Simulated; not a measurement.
Counterpoise correction, worked out

The pair of K⁺ (SMILES [K+], atom 1) and CHF3 (SMILES FC(F)F, atoms 2–6), both closed shells, in one local arrangement (a lower one may exist), relaxed at PBE0-D4/def2-TZVP:

K1  (-0.072, 0.418, -2.631)
F2  (1.060, 0.631, 0.192)
C3  (0.017, -0.097, 0.607)
F4  (-1.088, 0.565, 0.247)
F5  (0.034, -1.237, -0.095)
H6  (0.049, -0.280, 1.680)
(Å)

Computed with an electronic-structure code (basis: def2-TZVPPD); correlated methods freeze the cores. The outer core shell of Li, Na, Mg and K is correlated. The def2 sets are not built for correlating such inner shells, so the correlated values are less sure here.

MP2 total energies in eV:

| system | geometry | basis functions | energy |
| --- | --- | --- | --- |
| pair | pair | all | -25497.37643 |
| K⁺ | as in the pair | all (partner as ghosts) | -16303.92319 |
| CHF3 | as in the pair | all (partner as ghosts) | -9193.07370 |
| K⁺ | as in the pair | its own | -16303.88668 |
| CHF3 | as in the pair | its own | -9193.06602 |
| K⁺ | free (PBE0-D4 minimum) | its own | -16303.88668 |
| CHF3 | free (PBE0-D4 minimum) | its own | -9193.08406 |

Question: Work out the interaction energy with and without the counterpoise correction, the superposition error, and the binding energy from the relaxed fragments.

Answer: Without correction: -25497.37643 − (-16303.88668) − (-9193.06602) = -0.42373 eV.
With correction (each fragment in the whole basis): -25497.37643 − (-16303.92319) − (-9193.07370) = -0.37954 eV = -8.75 kcal/mol.
The superposition error is the difference, 0.04419 eV, 10 % of the uncorrected value: each fragment borrows its partner's functions.
Deformation from the free shapes: 0.00000 eV for K⁺ and 0.01804 eV for CHF3.
Binding energy from relaxed fragments: -0.37954 + 0.00000 + 0.01804 = -0.36150 eV = -8.34 kcal/mol (electronic, without zero-point energy; negative means bound). For comparison, the corrected interaction energy by CCSD(T) at an estimated basis limit (MP2 extrapolated from triple and quadruple zeta, plus CCSD(T) − MP2 in triple zeta) is -0.400 eV.

No T1 diagnostic of these runs exceeds 0.013.

For scale, one of the runs: CCSD(T)/def2-TZVPPD, 210 basis functions, launched by `dft run in.yaml --threads 4 --pin off --events-out ev --progress --plain --max-ram 9574MiB`. Time: 83 s of wall clock on 4 CPU threads of an Arm Neoverse V2; the host was shared. Peak host memory: 3.3 GiB.
